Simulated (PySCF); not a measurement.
**Two-component Hartree-Fock for Pa⁸⁷⁺ (protactinium, charge +87)**

Start: [He] 2s2. Calculated with PySCF 2.14 in an uncontracted even-tempered set (16 s from 21 bohr⁻², ratio 2.6; 14 p from 28 bohr⁻², ratio 2.6; 7 d from 29 bohr⁻², ratio 2.8; 4 f from 530 bohr⁻², ratio 2.8): generalised Hartree-Fock with the X2C-1e Hamiltonian and a Gaussian nucleus; spin-orbit coupling (SO) screened by Boettger's factors.

```tsv
spinor shell	electrons	ε, screened SO (eV)	weight of nominal j (screened SO)	rms radius, screened SO (bohr)
1s1/2	2	-125454.2	1.000	0.0155
2s1/2	2	-31574.8	1.000	0.0606
```

```tsv
quantity	screened SO
E (hartree)	-11725.16503
M_J	0
⟨J²⟩	0.000
⟨L²⟩	0.000
⟨S²⟩	0.000
```

Breit and QED terms are absent; they matter most for the inner s and p1/2 levels.

Densities and radii are taken from the X2C orbitals without a picture-change correction, which distorts them close to the nucleus.
